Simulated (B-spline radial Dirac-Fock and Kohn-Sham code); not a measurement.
# What relativity does to the binding energies of No³⁷⁺

System: No³⁷⁺ in the configuration [Kr] 4d10 4f14 5s2 5p3.

Both columns are ΔSCF binding energies of the configuration average from a radial B-spline solver: non-relativistic Hartree-Fock with a point nucleus, and Dirac-Fock with a finite nucleus and the Coulomb interaction alone, averaged over the two j levels with weights 2j+1.

```
shell  Hartree-Fock (eV)  Dirac-Fock (eV)  shift (eV)  shift (%)
   1s           126391.8         151554.7   +25162.98     +19.91
   2s            23557.5          30666.7    +7109.23     +30.18
   2p            22882.2          25372.4    +2490.21     +10.88
   3s             7090.3           8969.2    +1878.87     +26.50
   3p             6754.5           7491.5     +737.02     +10.91
   3d             6135.8           6120.5      -15.29      -0.25
   4s             2757.4           3313.0     +555.55     +20.15
   4d             2292.5           2294.8       +2.28      +0.10
   4f             1875.2           1828.0      -47.29      -2.52
   5s             1384.5           1574.6     +190.06     +13.73
   5p             1312.0           1387.9      +75.83      +5.78
```

Relativity binds 1s, 2s, 2p, 3s, 3p, 4s, 4d, 5s, 5p more strongly, among those listed most of all 2s in relative terms, and 3d, 4f more weakly, because the contracted s and p shells screen the nucleus better.

Values without a named source are computed, but for edge energies of neutral atoms, which are taken from tables.
